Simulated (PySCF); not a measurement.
C₃H₈N, charge -1, singlet, at a GFN2-xTB geometry of the parent state (a state made from the parent by changing its charge); PySCF with MP2/6-31G.

PySCF was given this input:
```python
from pyscf import gto, scf, mp

mol = gto.Mole()
mol.atom = '''
    C    -1.079160    0.804717    0.469369
    C    -0.048364   -0.005938   -0.328049
    C     1.394288    0.341077    0.076155
    N    -0.217119   -1.390650   -0.337606
    H    -0.899616    1.871028    0.355662
    H    -1.006001    0.550293    1.525219
    H    -2.089542    0.583745    0.128694
    H    -0.140417    0.303640   -1.393142
    H     1.604981    1.388797   -0.120265
    H     1.528821    0.142308    1.136300
    H     2.086945   -0.280873   -0.482225
    H    -1.165927   -1.663528   -0.091855
'''
mol.basis = '6-31g'
mol.charge = -1
mol.spin = 0
mol.verbose = 4
mol.build()

mf = scf.RHF(mol)
mf.kernel()

pt = mp.MP2(mf)
pt.kernel()
print('E(MP2) = %.10f' % pt.e_tot)
```

The log (banner, timings and long lists left out):

```
PySCF version 2.14.0

[INPUT] verbose = 4
[INPUT] num. atoms = 12
[INPUT] num. electrons = 34
[INPUT] charge = -1
[INPUT] spin (= nelec alpha-beta = 2S) = 0
[INPUT] symmetry False subgroup None
[INPUT] Mole.unit = angstrom
[INPUT] Symbol           X                Y                Z      unit          X                Y                Z       unit  Magmom
[INPUT]  1 C     -1.079160000000   0.804717000000   0.469369000000 AA   -2.039316844586   1.520694737782   0.886978861361 Bohr   0.0
[INPUT]  2 C     -0.048364000000  -0.005938000000  -0.328049000000 AA   -0.091394714288  -0.011221193728  -0.619922765437 Bohr   0.0
[INPUT]  3 C      1.394288000000   0.341077000000   0.076155000000 AA    2.634822458768   0.644542117388   0.143912093016 Bohr   0.0
[INPUT]  4 N     -0.217119000000  -1.390650000000  -0.337606000000 AA   -0.410295446439  -2.627947635126  -0.637982878010 Bohr   0.0
[INPUT]  5 H     -0.899616000000   1.871028000000   0.355662000000 AA   -1.700027857277   3.535730491393   0.672103772915 Bohr   0.0
[INPUT]  6 H     -1.006001000000   0.550293000000   1.525219000000 AA   -1.901066371039   1.039903058265   2.882246189983 Bohr   0.0
[INPUT]  7 H     -2.089542000000   0.583745000000   0.128694000000 AA   -3.948662105776   1.103118176584   0.243196413875 Bohr   0.0
[INPUT]  8 H     -0.140417000000   0.303640000000  -1.393142000000 AA   -0.265349673233   0.573796440463  -2.632656832629 Bohr   0.0
[INPUT]  9 H      1.604981000000   1.388797000000  -0.120265000000 AA    3.032974525131   2.624445972618  -0.227267912371 Bohr   0.0
[INPUT] 10 H      1.528821000000   0.142308000000   1.136300000000 AA    2.889052983484   0.268923145335   2.147295795343 Bohr   0.0
[INPUT] 11 H      2.086945000000  -0.280873000000  -0.482225000000 AA    3.943754487030  -0.530773045785  -0.911273180418 Bohr   0.0
[INPUT] 12 H     -1.165927000000  -1.663528000000  -0.091855000000 AA   -2.203282711236  -3.143612320545  -0.173580793172 Bohr   0.0

nuclear repulsion = 127.480251517192
number of shells = 36
number of NR pGTOs = 120
number of NR cGTOs = 52
basis = 6-31g
ecp = {}

******** <class 'pyscf.scf.hf.RHF'> ********
method = RHF
initial guess = minao
damping factor = 0
level_shift factor = 0
DIIS = <class 'pyscf.scf.diis.CDIIS'>
diis_start_cycle = 1
diis_space = 8
diis_damp = 0
SCF conv_tol = 1e-09
SCF conv_tol_grad = None
SCF max_cycles = 50
direct_scf = True
direct_scf_tol = 1e-13
Set gradient conv threshold to 3.16228e-05
Initial guess from minao.
init E= -173.067175851105
  HOMO = -0.180914581577023  LUMO = 0.157403509286443  gap/eV = 9.20610
cycle= 1 E= -172.426642477791  delta_E= 0.641  |g|= 0.562  |ddm|= 2.96
  HOMO = 0.108111252276005  LUMO = 0.399006507075896  gap/eV = 7.91566
cycle= 2 E= -172.490561674201  delta_E= -0.0639  |g|= 0.323  |ddm|= 1.58
  HOMO = -0.0119273535913704  LUMO = 0.405487646556833  gap/eV = 11.35844
cycle= 3 E= -172.51484994349  delta_E= -0.0243  |g|= 0.0414  |ddm|= 0.618
  HOMO = -0.0135013112498874  LUMO = 0.407046576790046  gap/eV = 11.44369
cycle= 4 E= -172.515520989431  delta_E= -0.000671  |g|= 0.00739  |ddm|= 0.0831
  HOMO = -0.0129615390815516  LUMO = 0.407771009509604  gap/eV = 11.44872
cycle= 5 E= -172.515547420932  delta_E= -2.64e-05  |g|= 0.00283  |ddm|= 0.0256
  HOMO = -0.0131928967752719  LUMO = 0.407482069468339  gap/eV = 11.44715
cycle= 6 E= -172.515551896371  delta_E= -4.48e-06  |g|= 0.000711  |ddm|= 0.0129
  HOMO = -0.013285809994569  LUMO = 0.407542045825722  gap/eV = 11.45131
cycle= 7 E= -172.515552324859  delta_E= -4.28e-07  |g|= 0.000174  |ddm|= 0.00478
  HOMO = -0.0133266501378859  LUMO = 0.407538995454323  gap/eV = 11.45234
cycle= 8 E= -172.515552346226  delta_E= -2.14e-08  |g|= 5.9e-05  |ddm|= 0.000896
  HOMO = -0.0133235474054252  LUMO = 0.40753801973346  gap/eV = 11.45223
cycle= 9 E= -172.515552349114  delta_E= -2.89e-09  |g|= 1.7e-05  |ddm|= 0.000346
  HOMO = -0.013324329443503  LUMO = 0.407538289015668  gap/eV = 11.45226
cycle= 10 E= -172.515552349521  delta_E= -4.07e-10  |g|= 4.31e-06  |ddm|= 0.000153
  HOMO = -0.0133244460442401  LUMO = 0.407538268033599  gap/eV = 11.45226
Extra cycle  E= -172.515552349541  delta_E= -1.98e-11  |g|= 2.44e-06  |ddm|= 1.99e-05
converged SCF energy = -172.515552349541

******** <class 'pyscf.mp.mp2.RMP2'> ********
nocc = 17, nmo = 52
E(RMP2) = -172.911720170818  E_corr = -0.396167821277468
E(SCS-RMP2) = -172.914661114344  E_corr = -0.399108764803169
E_corr(same-spin) = -0.0880299469959148
E_corr(oppo-spin) = -0.308137874281553
E(MP2) = -172.9117201708
```
